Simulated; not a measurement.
Excited configurations of Ac: one electron is placed in a higher orbital outside [Rn] 7s2. The ground configuration is [Rn] 6d1 7s2. Calculated with a radial shooting solver on a logarithmic mesh with Libxc functionals: Dirac Kohn-Sham, PBE, spin-unpolarised, spherical densities, finite nucleus; open shells fill j = l - 1/2 first; Fermi nuclear charge, rms radius 5.6697 fm. Excitation = E - E(ground); binding = E(ion) - E, where the ion is the core of charge +1; n* = 1/sqrt(2 binding) in atomic units, and the quantum defect is n - n*.

| outer orbital | excitation (eV) | binding (eV) | n* | quantum defect | eigenvalue (eV) | <r> (bohr) |
|---|---|---|---|---|---|---|
| 6f5/2 | 4.398 | 0.941 | 3.802 | 2.198 | -0.422 | 16.45 |
| 7p1/2 | 1.171 | 4.169 | 1.807 | 5.193 | -2.229 | 5.310 |
| 7d3/2 | 3.826 | 1.513 | 2.998 | 4.002 | -0.723 | 11.39 |
| 7f5/2 | 4.670 | 0.670 | 4.508 | 2.492 | -0.366 | 27.58 |

The Delta-SCF ionisation energy is 5.339 eV (NIST Atomic Spectra Database: 5.380 eV, measured). Self-interaction in the functional shifts the binding energies and quantum defects, so they are the method's values and not measured ones. Spin polarisation and multiplet splitting are left out, so open shells lie too high by an amount that depends on their filling.

Beside tabulated values, note that spin-unpolarised runs miss the spin-polarisation part of the exchange energy of open shells.

Cost: 6 timed runs behind this took 0.25 to 0.39 s of wall time each (median 0.28 s), on one thread (processor not recorded).
